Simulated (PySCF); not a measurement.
Question: Write Cartesian coordinates for TcMe(CO)5 (`[CH3][Tc](<-[C-]#[O+])(<-[C-]#[O+])(<-[C-]#[O+])(<-[C-]#[O+])<-[C-]#[O+]`) as optimised with PBE0-D3(BJ)/def2-SVP. (Singlet state.)

Answer: 
```
atom  x, y, z in Å
Tc1    0.007   -0.011   -0.476
C2    -0.026    0.010    1.786
H3     0.963    0.252    2.199
H4    -0.332   -0.965    2.191
H5    -0.736    0.762    2.161
C6     0.017   -0.009   -2.437
O7     0.021   -0.002   -3.581
C8     1.981   -0.008   -0.300
O9     3.109   -0.007   -0.141
C10   -1.969   -0.022   -0.306
O11   -3.097   -0.029   -0.147
C12    0.004    1.963   -0.299
O13    0.004    3.091   -0.138
C14    0.012   -1.987   -0.312
O15    0.011   -3.115   -0.158
```

Orientation and origin are arbitrary. Atoms count from 1 in this order. The C–Tc distances run from 1.960 Å (Tc1–C6) to 2.263 Å (Tc1–C2), a spread of 0.303 Å. Tc1 (technetium bonded to 6 C) is distorted octahedral (the three widest angles are 179.2°, 170.1° and 170.0°, the others run from 84.2° to 95.2°).

Bonds between heavy atoms (Å): Tc1–C2 2.263, Tc1–C6 1.960, Tc1–C8 1.982, Tc1–C10 1.983, Tc1–C12 1.982, Tc1–C14 1.983, C6–O7 1.144, C8–O9 1.139, C10–O11 1.139, C12–O13 1.139, C14–O15 1.139.

Computed with PySCF 2.14.0, PBE0-D3(BJ)/def2-SVP geometry optimisation, gas phase, def2 core potentials past Kr.

PBE0-D3(BJ)/def2-SVP frequencies: not computed here.

A run of the PBE0-D3(BJ)/def2-SVP geometry optimisation behind this (15 atoms in its input) took 4.3 min on one thread of Arm Neoverse V2, with a peak memory of 1.2 GiB. The host was shared with other jobs.
